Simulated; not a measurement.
Values are calculated unless marked as measured or tabulated.
Species: Rf III. Configuration: [Rn] 5f(5/2: 5, 7/2: 8) 6d(3/2: 1, 5/2: 0) 7s2 (not the ground configuration). Code: a radial shooting solver on a logarithmic mesh with Libxc functionals. Model: Dirac Kohn-Sham, BLYP, spin-unpolarised, spherical densities, finite nucleus; Fermi nuclear charge, rms radius 5.95 fm (estimated from 0.836 A^(1/3) + 0.57 fm).

Radial electron density D(r) = 4 pi r^2 rho(r):

```
   r/bohr * D(r) (the largest magnitude, 207, reaches the edge; | marks zero)
 0.000561 |     *
0.0006583 |       *
0.0007664 |        *
0.0008994 |          *
 0.001047 |            *
 0.001229 |              *
  0.00143 |                 *
 0.001679 |                    *
 0.001954 |                       *
 0.002293 |                           *
  0.00267 |                               *
 0.003133 |                                  *
 0.003647 |                                      *
 0.004246 |                                         *
 0.004983 |                                            *
 0.005801 |                                             *
 0.006807 |                                              *
 0.007925 |                                             *
   0.0093 |                                            *
  0.01083 |                                          *
   0.0127 |                                        *
  0.01479 |                                       *
  0.01736 |                                        *
  0.02021 |                                          *
  0.02371 |                                               *
   0.0276 |                                                   *
  0.03214 |                                                      *
  0.03771 |                                                      *
   0.0439 |                                                   *
  0.05152 |                                               *
  0.05998 |                                            *
  0.07038 |                                              *
  0.08194 |                                                  *
  0.09616 |                                                      *
   0.1119 |                                                    *
   0.1314 |                                             *
   0.1529 |                                      *
    0.178 |                                    *
   0.2089 |                                       *
   0.2432 |                                         *
   0.2854 |                                    *
   0.3323 |                           *
   0.3899 |                  *
   0.4539 |               *
   0.5327 |               *
   0.6202 |              *
   0.7278 |            *
   0.8472 |         *
   0.9942 |      *
    1.157 |    *
    1.347 |   *
    1.581 | *
    1.841 |*
     2.16 |*
    2.515 |*
    2.951 *
    3.436 *
    4.032 *
    4.694 *
    5.508 *
    6.412 *
    7.525 *
```

D(r) has 5 maxima, at r = 0.00681, 0.0348, 0.0993, 0.237, 0.537 bohr, and minima at 0.0150, 0.0614, 0.172, 0.492 bohr, inside which lie 2.15, 10.72, 30.27, 64.16 electrons.

Cost: the run behind this took 0.28 s (wall time) on one thread (processor not recorded).
